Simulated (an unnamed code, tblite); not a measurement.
Cost and result up the ladder for cis-WO2(acac)2 (C₁₀H₁₄O₆W) (31 atoms). Total charge 0; singlet. Geometry: PBE-D4/def2-SVP.

Cartesian coordinates in Å:
```
W 0.500 1.881 0.026
O 1.913 2.610 -0.659
O -0.374 3.194 0.742
O 1.202 -0.147 -0.607
C 1.763 -1.087 0.036
C 2.076 -2.344 -0.738
C 2.107 -0.995 1.416
C 1.879 0.144 2.193
C 2.292 0.209 3.636
O 1.305 1.229 1.760
H 2.497 -3.149 -0.108
H 1.154 -2.703 -1.238
H 2.797 -2.097 -1.545
H 2.594 -1.855 1.895
H 2.782 -0.720 3.979
H 1.399 0.413 4.262
H 2.980 1.067 3.780
O -0.510 1.760 -1.718
C -1.545 1.116 -2.174
C -1.863 1.417 -3.611
C -2.314 0.220 -1.427
C -2.068 -0.070 -0.053
C -2.968 -1.026 0.689
O -1.117 0.449 0.609
H -2.748 0.864 -3.975
H -2.034 2.508 -3.726
H -0.983 1.169 -4.240
H -3.161 -0.271 -1.924
H -3.725 -1.503 0.040
H -3.482 -0.475 1.504
H -2.349 -1.805 1.178
```

The unnamed code on 2 threads of AMD EPYC 7R13 on a shared host and a share (18 GiB) of an NVIDIA H100 80GB HBM3. Times are rough, summed over both states, and most runs start from the orbitals of an earlier one. B2PLYP/def2-TZVP serves as the yardstick here, not as an exact answer. The other state is a doublet.

In the def2 sets W takes a core potential; there is no spin–orbit coupling. The xTB rows come from tblite. Correlated methods freeze 16 core orbitals; core or outer-core shells of W are correlated, in sets that lack core-valence functions. Single mean-field runs in def2-TZVP are fitted with def2-universal-jkfit. HOMO above LUMO, or a gap near zero within one spin, warns that the state may not be the lowest or that an electron is smeared out.

Second-order perturbation terms are unreliable where d shells bring near-degenerate states, and here B2PLYP/def2-TZVP lies more than 0.4 eV from the median of the functionals without such a term.

Correlated methods converge slowly with the basis.

Raw xTB energies of ions are shifted by several eV.

```
                          level  functions  wall time  vertical IE (eV)  difference from B2PLYP/def2-TZVP (eV)                                     remarks
                       GFN1-xTB        101          –             13.57                                   4.75                                           –
                       GFN2-xTB         87          –             12.21                                   3.39                                           –
 PBE-D4/def2-TZVP (with forces)        620       28 s              8.15                                  -0.67  gap within one spin near zero (+1 doublet)
PBE0-D4/def2-TZVP (with forces)        620       29 s              8.62                                  -0.20                                           –
               B2PLYP/def2-TZVP        620       33 s              8.82                                   0.00    test for broken spin undecided (singlet)
```
